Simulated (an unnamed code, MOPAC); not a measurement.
Species: NS, net charge 0, doublet state. SMILES: [N]=S
Structure (B3LYP-D3(BJ)/def2-TZVP (unnamed code) minimum search):
```xyz
2

N      0.0000     0.0000    -1.0378
S      0.0000     0.0000     0.4540
```
Charge 0, spin multiplicity 2.

Wanted: vertical electron affinity to the triplet, in eV. Terms: spin-orbit terms left out; non-relativistic; open shells spin-unrestricted; each state is the SCF solution reached for its charge and spin; six Cartesian d functions in 6-31G* and its kin unless marked 5d. First-principles rows: single points at B3LYP-D3(BJ) geometries (unnamed code). Semi-empirical rows: differences of heats of formation at the shared geometry for vertical values. Anions need diffuse functions, which STO-3G, LANL2DZ, def2-SVP, cc-pVDZ and Pople sets without + lack.

```
species             coefficient  E at B3LYP/6-31G* (unnamed code), Eh  E at wB97X-V/def2-TZVPD (unnamed code), Eh  heat of formation at MNDO (MOPAC), kcal/mol
------------------  -----------  ------------------------------  ------------------------------------  -------------------------------------------
charge -1, triplet           -1                      -452.87764                            -452.85935                                        31.28
charge 0, doublet            +1                      -452.85811                            -452.81772                                        67.60
```

 1 Eh = 27.2114 eV and 1 eV = 23.0605 kcal/mol.

Question: Work the quantity out at each level.

Answer: 
- B3LYP/6-31G*: the sum of coefficient times E is 0.01953 Eh, or 0.531 eV. Result: 0.53 eV.
- wB97X-V/def2-TZVPD: the sum of coefficient times E is 0.04163 Eh, or 1.133 eV. Result: 1.13 eV.
- MNDO: the sum of coefficient times heat of formation is 36.32 kcal/mol, or 1.57 eV.
